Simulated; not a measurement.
Cost and result for the atomization energy of C₂H₈InNS, SMILES `C[CH2][In]([NH2])[SH]` (13 atoms, 12 bonds).

Cartesian coordinates in Å:
```
C 1.6448 -0.1486 -1.1984
C 0.7029 -0.9407 -0.3041
In -0.8601 0.2500 0.5765
N -2.4171 -0.3986 1.6801
S -1.0077 2.6065 0.1346
H 2.4219 -0.7899 -1.6267
H 2.1520 0.6496 -0.6502
H 1.1165 0.3191 -2.0332
H 0.2112 -1.7444 -0.8588
H 1.2443 -1.4182 0.5168
H -2.9504 0.2699 2.2147
H -2.3485 -1.2666 2.1883
H 0.0900 2.6120 -0.6395
```

The species carries charge 0 and has multiplicity 1. Correlated methods include outer-core shells of In, which these sets cover unevenly. In takes the def2 core potential. The structure was optimised at the PBE0-D4/def2-TZVP level. It is one conformer, not always the lowest. Program: an electronic-structure code. All runs use 2 threads of an AMD EPYC 7R13 on a shared host and a share of an NVIDIA H100 80 GB. Times are those of one run each, without the atoms' runs, and a repeat can differ threefold. Electronic energies, without spin–orbit coupling; frozen cores. CCSD(T)/CBS adds CCSD(T) − MP2 in def2-TZVPP to the MP2 limit, and its time is that of the two runs behind it. T1 = 0.013. With those shells the extrapolation isn't a true limit. B3LYP takes the VWN-RPA correlation (the form of Gaussian; ORCA's B3LYP/G).

CCSD(T)/CBS is a level of theory with its own doubt, some kJ/mol a heavy atom from the limit and from the frozen cores, so smaller differences don't rank the functionals.

```json
{"level": "ωB97X-V/def2-TZVPP", "functions": "297", "atomization (kJ/mol)": "4405.7", "difference from CCSD(T)/CBS": "2.8", "per bond": "0.2"}
{"level": "PBE0-D4/def2-TZVPP", "functions": "297", "atomization (kJ/mol)": "4385.7", "difference from CCSD(T)/CBS": "-17.2", "per bond": "-1.4"}
{"level": "CCSD(T)/def2-TZVPP", "functions": "297", "atomization (kJ/mol)": "4278.9", "difference from CCSD(T)/CBS": "-124.0", "per bond": "-10.3"}
{"level": "B3LYP-D4/def2-TZVPP (with forces)", "functions": "297", "atomization (kJ/mol)": "4371.3", "difference from CCSD(T)/CBS": "-31.6", "per bond": "-2.6"}
{"level": "B2PLYP/def2-TZVPP", "functions": "297", "atomization (kJ/mol)": "4324.1", "difference from CCSD(T)/CBS": "-78.8", "per bond": "-6.6"}
{"level": "r2SCAN-D4/def2-TZVPP (with forces)", "functions": "297", "atomization (kJ/mol)": "4382.2", "difference from CCSD(T)/CBS": "-20.7", "per bond": "-1.7"}
{"level": "PBE-D4/def2-TZVPP (with forces)", "functions": "297", "atomization (kJ/mol)": "4450.5", "difference from CCSD(T)/CBS": "47.6", "per bond": "4.0"}
{"level": "CCSD(T)/CBS(def2)", "functions": "–", "atomization (kJ/mol)": "4402.9", "difference from CCSD(T)/CBS": "0.0", "per bond": "0.0"}
{"level": "ωB97M-V/def2-TZVPP (with forces)", "functions": "297", "atomization (kJ/mol)": "4403.0", "difference from CCSD(T)/CBS": "0.1", "per bond": "0.0"}
{"level": "MP2/def2-QZVPP", "functions": "563", "atomization (kJ/mol)": "4384.5", "difference from CCSD(T)/CBS": "-18.4", "per bond": "-1.5"}
```

(1) Order the runs by time, with rough figures. (Best estimate.)

## Answers

(1) The program gave: PBE0-D4/def2-TZVPP 1.8 s; PBE-D4/def2-TZVPP (with forces) 2.2 s; B3LYP-D4/def2-TZVPP (with forces) 2.4 s; B2PLYP/def2-TZVPP 2.6 s; r2SCAN-D4/def2-TZVPP (with forces) 2.6 s; ωB97X-V/def2-TZVPP 2.6 s; ωB97M-V/def2-TZVPP (with forces) 3.6 s; MP2/def2-QZVPP 3.6 s; CCSD(T)/def2-TZVPP 4.5 s; CCSD(T)/CBS(def2) 8.1 s.

In def2-TZVPP, CCSD(T) changes the Hartree–Fock value by +1154.4 kJ/mol (the triples alone add +66.7 kJ/mol) and MP2 changes it by +1186.6 kJ/mol; breaking electron pairs costs correlation energy, which Hartree–Fock lacks. The D4 term adds +42.7 kJ/mol with B3LYP and +22.9 kJ/mol with PBE0; it sums over pairs of atoms, weighted by their polarisabilities, and B3LYP, whose exchange is more repulsive, gets the larger term. From PBE to PBE0 (25 % exact exchange), in def2-TZVPP and without D4, the atomization energy moves by −61.2 kJ/mol: exact exchange takes away binding that semilocal exchange gives to molecules.

Spin–orbit coupling would lower the free In atoms strongly, and the atomization energy with them, by more than many differences here.
